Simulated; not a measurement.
Ac44+, 45 electrons, occupied as [Kr] 4d9. All-electron calculation, non-relativistic Kohn-Sham, TPSS, spin-polarised, spherical densities, point nucleus; open shells are filled with parallel spins first (spin-orbit coupling, left out, can overturn this in heavy ions); meta-GGA in the generalised Kohn-Sham scheme; relativity is left out, which matters for an element this heavy. Program: a radial shooting solver on a logarithmic mesh with Libxc functionals.

Radial electron density D(r) = 4 pi r^2 rho(r):

```
   r/bohr * D(r) (the largest magnitude, 165, reaches the edge; | marks zero)
0.0005648 |*
0.0006368 |*
0.0007179 |*
0.0008095 |*
0.0009127 | *
 0.001029 | *
  0.00116 | *
 0.001308 |  *
 0.001475 |   *
 0.001663 |   *
 0.001875 |    *
 0.002114 |      *
 0.002384 |       *
 0.002688 |         *
  0.00303 |          *
 0.003417 |             *
 0.003852 |               *
 0.004343 |                  *
 0.004897 |                    *
 0.005521 |                       *
 0.006225 |                          *
 0.007019 |                             *
 0.007914 |                                *
 0.008923 |                                  *
  0.01006 |                                    *
  0.01134 |                                     *
  0.01279 |                                      *
  0.01442 |                                     *
  0.01626 |                                    *
  0.01833 |                                   *
  0.02067 |                                   *
   0.0233 |                                   *
  0.02649 |                                    *
  0.02986 |                                       *
  0.03367 |                                           *
  0.03796 |                                               *
   0.0428 |                                                   *
  0.04826 |                                                      *
  0.05441 |                                                      *
  0.06135 |                                                    *
  0.06917 |                                                 *
  0.07799 |                                               *
  0.08794 |                                             *
  0.09915 |                                              *
   0.1118 |                                                *
    0.126 |                                                  *
   0.1421 |                                                *
   0.1602 |                                          *
   0.1807 |                                 *
   0.2037 |                         *
   0.2297 |                     *
    0.259 |                     *
    0.292 |                       *
   0.3292 |                       *
   0.3712 |                    *
   0.4185 |               *
   0.4718 |         *
    0.532 |    *
   0.5998 | *
   0.6763 |*
   0.7625 *
   0.8597 *
   0.9694 *
    1.093 *
```

D(r) has 4 maxima, at r = 0.0128, 0.0523, 0.126, 0.316 bohr, and minima at 0.0217, 0.0886, 0.243 bohr, inside which lie 1.91, 11.64, 29.15 electrons.

Cost: the calculation behind this took 0.14 s of wall time on one thread (processor not recorded).
